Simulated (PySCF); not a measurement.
# Radial density of Ac⁺ (actinium, charge +1)

B97-3, [Rn] 7s2, closed-shell 1S. Computed with PySCF 2.14 in cc-pVDZ-X2C, with scalar relativity by spin-free X2C-1e.

```tsv
r (bohr)	4πr²ρ (e/bohr)
0.0183	111.2
0.0308	148.7
0.0518	166.3
0.0872	138.9
0.147	152.2
0.247	102.9
0.415	82.74
0.698	35.00
1.17	14.19
1.97	5.454
3.32	1.126
5.59	0.2509
9.39	0.002016
```

Densities and radii are taken from the X2C orbitals without a picture-change correction, which distorts them close to the nucleus.

Spin-orbit coupling, which splits the p, d and f shells strongly at this Z, is absent.
